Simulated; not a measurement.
The numbers below are computed, except where a source is named.
Es20+, configuration [Xe] 4f14 5d10 6s1 (the NIST ground configuration). Level of theory: Dirac Kohn-Sham, LB94 model potential, spin-unpolarised, spherical densities, finite nucleus; Fermi nuclear charge, rms radius 5.85 fm (estimated from 0.836 A^(1/3) + 0.57 fm) (a radial shooting solver on a logarithmic mesh with Libxc functionals).

Spin-orbit splittings of the eigenvalues, e(l+1/2) - e(l-1/2), with zeta = 2 splitting/(2l+1) and mean radii in bohr:

shell  occ.  splitting (eV)  zeta (eV)  <r> j=l-1/2  <r> j=l+1/2
2p        6            5588       3726      0.04015      0.05139
3p        6            1312      874.4       0.1226       0.1426
3d       10               ?          ?       0.1225       0.1283
4p        6           354.3      236.2       0.2802       0.3184
4d       10           63.56      25.42       0.3119       0.3228
4f       14           17.78      5.079       0.3047       0.3098
5p        6           98.21      65.47       0.5808       0.6525
5d       10           15.90      6.359       0.6935       0.7138

Estimate the 3d splitting.

Answer. 254.1 eV (zeta = 101.6 eV).

The calculation behind this took 0.21 s on one thread (processor not recorded).
